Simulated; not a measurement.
CH3FSiTe (`FC1[SiH2][Te]1`). Total charge 0; spin multiplicity 1. Te: def2 effective core potential.

```
atom    x (Å)    y (Å)    z (Å)
  F1  -1.4177   1.2364  -0.5929
  C2  -0.7811   0.0422  -0.4674
 Si3   0.7050  -0.0985   0.6424
 Te4   1.0137  -0.2253  -1.7686
  H5  -1.4728  -0.7802  -0.6276
  H6   1.0938   1.1433   1.3447
  H7   0.8591  -1.3178   1.4695
```

Question: What are the harmonic wavenumbers in cm⁻¹ at PBE0-D4/def2-TZVP (finite differences of forces, unscaled)? (Best estimate.)

Answer: the program gave: 216, 277, 366, 470, 513, 555, 653, 747, 900, 930, 1121, 1311, 2238, 2267, 3164.

Question: Is this a minimum?

Answer: Yes, all 15 modes are real.

Question: Give the ideal-gas thermochemistry at 298.15 K and 1 bar (rigid rotor, harmonic oscillator; point group C1, symmetry number 1).

Answer: Zero-point energy 94.1 kJ/mol; H(298) − E = 110.1 kJ/mol; entropy 320.3 J/(mol·K), of which translation 174.3, rotation 114.6, vibration 31.4; G(298) − E = 14.7 kJ/mol.

Wall times of runs on this molecule (7 atoms): PBE0-D4/def2-TZVP relaxation, 37 s; PBE0-D4/def2-TZVP vibrational analysis, 2.4 min. They ran on 2 threads of Arm Neoverse V1. The hosts were shared with other jobs. The program was a development build.
